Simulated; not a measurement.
Pm III, 59 electrons, occupied as [Xe] 4f5.

Calculated with a radial shooting solver on a logarithmic mesh with Libxc functionals: scalar-relativistic Kohn-Sham, TASK exchange with Perdew-Wang LDA correlation, spin-polarised, spherical densities, finite nucleus; open shells are filled with parallel spins first (spin-orbit coupling, left out, can overturn this in heavy ions); meta-GGA in the generalised Kohn-Sham scheme; Fermi nuclear charge, rms radius 4.962 fm.

Energy parts (eV):
total: -272628.90
kinetic: 290729.40
electron-nucleus: -662212.74
Hartree: 105034.81
exchange-correlation: -6180.38

Orbitals (lengths in bohr, moments of r in powers of bohr):
| orbital | occ. | eigenvalue (eV) | <r^4> | <1/r> |
|---|---|---|---|---|
| 1s up | 1 | -45104.23 | 1.423e-06 | 67.38 |
| 1s down | 1 | -45104.23 | 1.423e-06 | 67.38 |
| 2s up | 1 | -7370.419 | 0.0002307 | 15.59 |
| 2s down | 1 | -7370.430 | 0.0002306 | 15.59 |
| 2p up | 3 | -6582.225 | 0.0001704 | 14.66 |
| 2p down | 3 | -6582.231 | 0.0001704 | 14.66 |
| 3s up | 1 | -1626.044 | 0.009140 | 5.701 |
| 3s down | 1 | -1623.873 | 0.009106 | 5.707 |
| 3p up | 3 | -1377.583 | 0.009559 | 5.378 |
| 3p down | 3 | -1375.395 | 0.009514 | 5.385 |
| 3d up | 5 | -1035.846 | 0.007776 | 5.098 |
| 3d down | 5 | -1034.138 | 0.007721 | 5.104 |
| 4s up | 1 | -339.3400 | 0.2334 | 2.382 |
| 4s down | 1 | -333.9523 | 0.2332 | 2.382 |
| 4p up | 3 | -257.2434 | 0.3068 | 2.193 |
| 4p down | 3 | -251.7642 | 0.3067 | 2.194 |
| 4d up | 5 | -140.5303 | 0.5058 | 1.920 |
| 4d down | 5 | -134.8172 | 0.5103 | 1.920 |
| 4f up | 5 | -15.8604 | 4.800 | 1.341 |
| 5s up | 1 | -58.8192 | 7.948 | 0.9248 |
| 5s down | 1 | -55.0671 | 8.831 | 0.9009 |
| 5p up | 3 | -38.1213 | 14.23 | 0.7938 |
| 5p down | 3 | -35.2850 | 16.36 | 0.7650 |

The highest occupied level is 4f up at -15.860 eV. The spin density at the nucleus is 2.79 e/bohr^3 (1s -0.02, 2s -0.33, 3s -12.58, 4s 1.15, 5s 14.57). Spin moment in Bohr magnetons: 5. The density falls to 0.001 e/bohr^3 at r = 3.50 bohr. For comparison, the ionisation energy in NIST's Atomic Spectra Database is 22.4 eV (semi-empirical). In exact Kohn-Sham theory the highest level is minus the ionisation energy, but local and semilocal functionals leave it too shallow, through self-interaction and a potential that decays too fast; potentials with the right tail come closer. Summed over all electrons, <r^2> = 40.70 bohr^2, which gives a Langevin (diamagnetic) susceptibility term of -32.2 x 10^-6 cm^3/mol. The electron density at the nucleus is 5.151e+05 e/bohr^3 (large components only).

Empty levels of this run are not shown, since the potential may be unsettled where no density lies.

Timing: the calculation behind this took 0.38 s of wall time on one thread (processor not recorded).
